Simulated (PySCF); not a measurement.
Isomers C6H6F2:

A. SMILES FC1=C(F)CCC=C1
B. SMILES FC(=C/C=C/C=C)F
C. `C(C)C=C1C(F)=C1F`
D. `InChI=1S/C6H6F2/c7-5-2-1-3-6(8)4-5/h1-2,4-5H,3H2/t5-/m0/s1`

Spectrum 1. ¹H NMR (300 MHz, computed): δ 3.85 (ddt, J = 10.5, 8.7, 8.6 Hz, 1H), 1.96 (quint, J = 8.4 Hz, 2H), 0.99 (t, J = 8.3 Hz, 3H). ¹³C{¹H} NMR (computed): δ 126.7 (C, dd, J = 3.4, 2.0 Hz), 123.2 (C, dd, J = 526.9, 25.7 Hz), 122.4 (C, dd, J = 525.1, 26.0 Hz), 78.2 (CH, d, J = 1.5 Hz), 26.9 (CH2), 18.6 (CH3).

Spectrum 2. ¹H NMR (300 MHz, computed): δ 6.06 (m, 1H), 5.66 (m, 1H), 2.39 (m, 2H), 2.23 (m, 2H). ¹³C{¹H} NMR (computed): δ 150.3 (C, dd, J = 343.7, 13.7 Hz), 147.5 (C, dd, J = 314.1, 13.8 Hz), 130.4 (CH, dd, J = 30.8, 6.3 Hz), 129.9 (CH, d, J = 1.9 Hz), 27.1 (CH2, dd, J = 19.0, 2.2 Hz), 26.8 (CH2, d, J = 5.0 Hz).

Spectrum 3. ¹H NMR (300 MHz, computed): δ 6.46 (m, 1H), 6.22 (m, 1H), 6.14 (m, 1H), 5.43 (dq, J = 18.1, 1.2 Hz, 1H), 5.37 (dq, J = 11.5, 1.3 Hz, 1H), 4.92 (m, 1H). ¹³C{¹H} NMR (computed): δ 166.8 (C, dd, J = 377.9, 374.2 Hz), 145.4 (CH), 138.1 (CH), 130.2 (CH, dd, J = 7.6, 2.9 Hz), 124.4 (CH2), 87.7 (CH, dd, J = 32.3, 19.9 Hz).

Spectrum 4. ¹H NMR (300 MHz, computed): δ 6.19 (m, 1H), 5.96 (m, 1H), 5.68 (m, 1H), 5.64 (m, 1H), 2.80 (m, 1H), 2.72 (m, 1H). ¹³C{¹H} NMR (computed): δ 169.2 (C, dd, J = 334.2, 10.6 Hz), 134.3 (CH, d, J = 18.2 Hz), 132.4 (CH, dd, J = 8.4, 7.4 Hz), 107.5 (CH, dd, J = 21.6, 14.2 Hz), 84.5 (CH, dd, J = 222.6, 9.6 Hz), 30.3 (CH2, d, J = 24.2 Hz).

PySCF 2.14 calculation with σ from GIAO-PBE0/pcSseg-1, geometry: PBE0-D3(BJ)/def2-SVP and J couplings at B3LYP/pcJ-1 (spin–dipole term left out of most H,H and C,H couplings); rapidly exchanging positions averaged, relativity neglected, single conformer, no solvent.

Scale: ¹H (σ = 31.27 ppm), ¹³C (σ = 184.41 ppm) vs TMS (reference shieldings calculated alike). Multiplet labels drop J under 1 Hz and among equivalent protons, and merge close values. Unscaled 3J(H,H) run several per cent high. One-bond C–F couplings are unscaled and too large by tens of Hz. Shifts are as computed. Against solution values, carbons near 30 ppm lie about +2 ppm off and those near 130 ppm about +5 ppm. Of 1211 compounds with measured shifts, 218 miss one by over three times the rms of a fit or turn the order of signals round; such compounds aren't used in these exercises.

Question: Which spectrum belongs to which compound?

Answer: 1–C, 2–A, 3–B, 4–D.

- Spectrum 1 (C): 6 ¹³C signals; δC 126.7 is a fully substituted alkene carbon; δC 123.2 is a fully substituted alkene carbon.
- Spectrum 2 (A): 6 ¹³C signals; δC 150.3 is a fully substituted alkene carbon; δC 147.5 is a fully substituted alkene carbon.
- Spectrum 3 (B): 6 ¹³C signals; δC 145.4 is an alkene CH; δC 138.1 is an alkene CH.
- Spectrum 4 (D): 6 ¹³C signals; δC 134.3 is an alkene CH; δC 132.4 is an alkene CH.

Wall-clock times with 14 atoms in the input: PBE0/pcSseg-1 NMR shielding (4 runs), 13 to 36 s each; B3LYP/pcJ-1 indirect spin-spin coupling (4 runs), 31 s to 2.1 min each. They ran on one thread of various AMD EPYC and Arm Neoverse processors. The times give a sense of scale, and aren't a controlled comparison. The hosts were shared, so the times are rough.
